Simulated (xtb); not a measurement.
Intended: C₂H₅N, charge +1, doublet, geometry from GFN2-xTB (a state made from the parent by changing its charge; the spin is typed, not shown lowest), atoms displaced at random by about 0.06 Å a coordinate, xtb with GFN2-xTB.

Here is a job for xtb.
```
$ xtb mol.xyz --gfn 2 --chrg 1 --uhf 1 --opt --alpb chccl3 --json

# file mol.xyz
8

C      1.29668337    -0.31728403     0.11092012
N     -0.11235153     0.26484208    -0.01165905
C     -1.31760158     0.23653591    -0.20061416
H      1.86736493     0.37802180    -0.49369562
H      1.60225480    -0.22995226     1.13797775
H      1.25240189    -1.24538588    -0.32721880
H     -1.84109886    -0.72286672    -0.46546955
H     -1.89407780     1.02399180     0.16347846
```

The log (banner, timings and long lists left out):

```
   ID    Z sym.   atoms
    1    6 C      1, 3
    2    7 N      2
    3    1 H      4-8

           -------------------------------------------------
          |                Calculation Setup                |
           -------------------------------------------------

########################################################################
[ERROR] Program stopped due to fatal error
-2- Could not setup defaults
-1- solv_model_loadInternalParam: solvent: 'chccl3' is not parametrized
########################################################################
```

Question: Why isn't this the intended calculation, and what should change?

Answer: The solvent name is misspelt. The program stops before any SCF cycle: `-1- solv_model_loadInternalParam: solvent: 'chccl3' is not parametrized`. Mend: a solvent from the ALPB list, or none as in the mended run.
```diff
-$ xtb mol.xyz --gfn 2 --chrg 1 --uhf 1 --opt --alpb chccl3 --json
+$ xtb mol.xyz --gfn 2 --chrg 1 --uhf 1 --opt --json
```
The mended run converges to -9.21323 Eh.
